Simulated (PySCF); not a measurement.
A side-by-side comparison of computed properties.

First species: C₅H₁₁FOSi.
Z-matrix (Å and degrees, GFN2-xTB geometry), rows numbered from 1:
```
C 
C   1  1.3214
C   2  1.4892  1  125.57
F   3  1.4112  2  109.29  1     9.85
C   3  1.5268  2  112.08  1   129.05
C   5  1.5254  3  112.53  2   -56.03
Si  3  1.9374  2  109.74  1  -104.07
O   7  1.6177  3  108.19  2    60.93
H   1  1.0771  2  121.56  3    -2.79
H   1  1.0761  2  121.87  3   178.20
H   2  1.0816  1  121.09  3  -177.60
H   5  1.0913  3  108.05  2    66.09
H   5  1.0916  3  108.37  2  -177.18
H   6  1.0874  5  110.41  3  -177.37
H   6  1.0877  5  110.64  3    62.24
H   6  1.0874  5  110.08  3   -57.50
H   7  1.4610  3  106.90  2  -178.77
H   7  1.4544  3  110.59  2   -53.24
H   8  0.9553  7  120.88  3    34.84
```

Second species: C7H6O2.
SMILES with atom numbers: `[CH2:1]=[C:2]1[CH:3]=[CH:4][CH:5]=[C:6]1[C:7](=[O:8])[OH:9]` (hydrogens: H10, H11 on C1; H12 on C3; H13 on C4; H14 on C5; H15 on O9)

Structure used (GFN2-xTB), in Å, numbered top down from 1:
```
atom  x, y, z in Å
C1    -0.009    1.978    0.269
C2    -0.455    0.728    0.120
C3    -1.856    0.315    0.131
C4    -1.917   -1.019   -0.049
C5    -0.577   -1.534   -0.184
C6     0.314   -0.509   -0.086
C7     1.756   -0.687   -0.180
O8     2.299   -1.754   -0.352
O9     2.476    0.448   -0.058
H10   -0.696    2.796    0.414
H11    1.041    2.211    0.251
H12   -2.674    0.998    0.263
H13   -2.803   -1.628   -0.091
H14   -0.322   -2.566   -0.338
H15    3.418    0.231   -0.133
```

Levels: PBE0/def2-SVPD for dipole moment, HOMO energy, LUMO energy, HOMO–LUMO gap, static isotropic polarisability and electronic spatial extent ⟨r²⟩ about the centre of nuclear charge; TDDFT PBE0/def2-SVPD for lowest singlet excitation; TDA PBE0/def2-SVPD for lowest triplet excitation (Tamm–Dancoff); GFN2-xTB for rotational constant A and rotational constant C. Geometries: GFN2-xTB. Each species is one conformer at its optimised geometry, gas phase, non-relativistic unless stated. Electronic properties by PySCF.

Dipoles, sizes and rotational constants follow the conformer. The torsions of the flexible species, by atom-mapped SMILES:
- `[CH2:1]=[CH:2][C@@:3]([F:4])([CH2:5][CH3:6])[SiH2:7][OH:8]`: C1–C2–C3–F4 10°, C2–C3–C5–C6 -56°, C2–C3–Si7–O8 61°, H–O8–Si7–C3 35°
- `[CH2:1]=[C:2]1[CH:3]=[CH:4][CH:5]=[C:6]1[C:7](=[O:8])[OH:9]`: C5–C6–C7–O8 0°, H–O9–C7–C6 180°

```tsv
property	column X	column Y
dipole moment	2.83 D	1.29 D
HOMO energy	-6.89 eV	-7.29 eV
LUMO energy	-2.64 eV	-0.09 eV
HOMO–LUMO gap	4.25 eV	7.20 eV
lowest singlet excitation	3.30 eV	6.22 eV
lowest triplet excitation (Tamm–Dancoff)	2.11 eV	4.31 eV
static isotropic polarisability	91.2 au	90.9 au
electronic spatial extent ⟨r²⟩ about the centre of nuclear charge	1110 bohr²	1268 bohr²
rotational constant A	2.948 GHz	2.348 GHz
rotational constant C	1.001 GHz	1.028 GHz
```

Task: Which column belongs to which species?

Result: Column X is the second species and column Y the first. The first has 19 atoms and 72 electrons, the second 15 and 64.

Task: How does each property change from the first species to the second?

Result: dipole moment +1.54 D; HOMO energy +0.40 eV; LUMO energy -2.55 eV; HOMO–LUMO gap -2.95 eV; lowest singlet excitation -2.92 eV; lowest triplet excitation (Tamm–Dancoff) -2.20 eV; static isotropic polarisability +0.3 au; electronic spatial extent ⟨r²⟩ about the centre of nuclear charge -158 bohr²; rotational constant A +0.600 GHz; rotational constant C -0.027 GHz.

On the first: S1 lies 0.98 eV below the HOMO–LUMO gap; its leading configuration is HOMO→LUMO+1, weight 0.97.

On the second: No computed singlet falls in the visible range (750 to 380 nm, 1.65 to 3.26 eV); S1 lies 0.04 eV above its blue end.

Time and hardware: of two timed runs behind this (TDDFT PBE0/def2-SVPD; inputs of 15 to 19 atoms), the shorter took 63 s of wall time and the longer 2.7 min, on one thread of Intel Xeon at 2.7 GHz (where recorded). Some hosts were shared with other jobs, which can slow a run.
